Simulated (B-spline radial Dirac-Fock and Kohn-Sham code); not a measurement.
**At⁷⁺: photoemission with 300 eV photons**

System: the At⁷⁺ ion, configuration [Xe] 4f14 5d10.

Input of the calculation (task.json; shells as n, l, electrons):

```json
{"items": [{
  "Z": 85,
  "q": 7,
  "cfg": [[1, 0, 2], [2, 0, 2], [2, 1, 6], [3, 0, 2], [3, 1, 6], [3, 2, 10], [4, 0, 2], [4, 1, 6], [4, 2, 10], [4, 3, 14], [5, 0, 2], [5, 1, 6], [5, 2, 10]],
  "A": 210,
  "rrms": 5.5391,
  "do": ["binding", "quiet", "photo", "scan"],
  "hv": [60, 80, 192.0, 300, 600, 2000, 2980.0, 2984.4, 3860.0, 5910.0, 9251.7, 16800.0, 23100.0, 32200.0, 38800.0, 59318.2]
}]}
```

Launch: `python xray_run.py task.json out`

Method: Dirac-Hartree-Slater photoionisation with all multipoles and Dirac-Fock thresholds. Computed with a radial atomic solver. The asymmetry parameter β is from the dipole term alone. Kinetic energies are from the vacuum level.

The last column is dσ/dΩ = σ/(4π) · [1 − (β/2) P₂(cos θ)] at θ = 0° from the beam of unpolarised light.

```tsv
subshell	electrons	binding (eV)	kinetic (eV)	σ (kb)	β	dσ/dΩ (kb/sr)
4f7/2	8	296.6	3.38	1310	1.33	34.9
5s	2	294.0	6.01	55.9	1.14	1.92
5p1/2	2	242.2	57.76	51.4	0.10	3.89
5p3/2	4	212.2	87.83	171	-0.17	14.8
5d3/2	4	134.3	165.7	66.2	-0.79	7.35
5d5/2	6	130.2	169.8	116	-0.51	11.6
```

Branching ratios of the spin-orbit partners (statistical value in brackets): 5p 3.32 (2.00), 5d 1.76 (1.50).
